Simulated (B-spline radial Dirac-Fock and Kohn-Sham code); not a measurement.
Form factor and incoherent scattering function of Md³⁺

System: Md³⁺, configuration [Rn] 5f11 7p1 (an excited configuration).

Level of theory: Dirac-Fock densities; a B-spline atomic structure program. f₀ is the Fourier transform of the spherical electron density, S the Waller-Hartree incoherent function, and s = sin θ/λ. The electron scattering factor follows from the Mott-Bethe formula f_e = 0.023934 Å⁻¹·(Z − f₀)/s².

| s (Å⁻¹) | f₀ | S | f_e (Å) |
| --- | --- | --- | --- |
| 0 | 98.000 | 0.000 | – |
| 0.05 | 96.957 | 1.266 | 38.705 |
| 0.1 | 94.201 | 3.969 | 16.272 |
| 0.15 | 90.427 | 6.970 | 11.247 |
| 0.2 | 86.115 | 10.007 | 8.906 |
| 0.25 | 81.535 | 12.907 | 7.454 |
| 0.3 | 76.915 | 15.629 | 6.405 |
| 0.35 | 72.461 | 18.220 | 5.576 |
| 0.4 | 68.312 | 20.706 | 4.890 |
| 0.45 | 64.529 | 23.078 | 4.311 |
| 0.5 | 61.113 | 25.325 | 3.819 |
| 0.6 | 55.250 | 29.478 | 3.042 |
| 0.7 | 50.402 | 33.290 | 2.471 |
| 0.8 | 46.305 | 36.828 | 2.045 |
| 0.9 | 42.784 | 40.110 | 1.720 |
| 1 | 39.717 | 43.164 | 1.467 |
| 1.1 | 37.008 | 46.014 | 1.266 |
| 1.2 | 34.580 | 48.661 | 1.104 |
| 1.4 | 30.325 | 53.275 | 0.863 |
| 1.6 | 26.648 | 57.005 | 0.695 |
| 1.8 | 23.457 | 60.082 | 0.573 |
| 2 | 20.758 | 62.764 | 0.480 |
| 2.5 | 16.111 | 68.577 | 0.325 |
| 3 | 13.595 | 73.497 | 0.232 |
| 3.5 | 11.915 | 77.470 | 0.174 |
| 4 | 10.406 | 80.527 | 0.136 |
| 5 | 7.732 | 84.772 | 0.089 |
| 6 | 5.993 | 87.669 | 0.063 |

f₀ starts at the number of electrons, 98, and has fallen to half at s ≈ 0.73 Å⁻¹. The sum of ⟨r²⟩ over the electrons is 58.67 bohr². For an ion f_e diverges as s goes to zero, because of the net charge.

Values without a named source are computed, but for edge energies of neutral atoms, which are taken from tables.
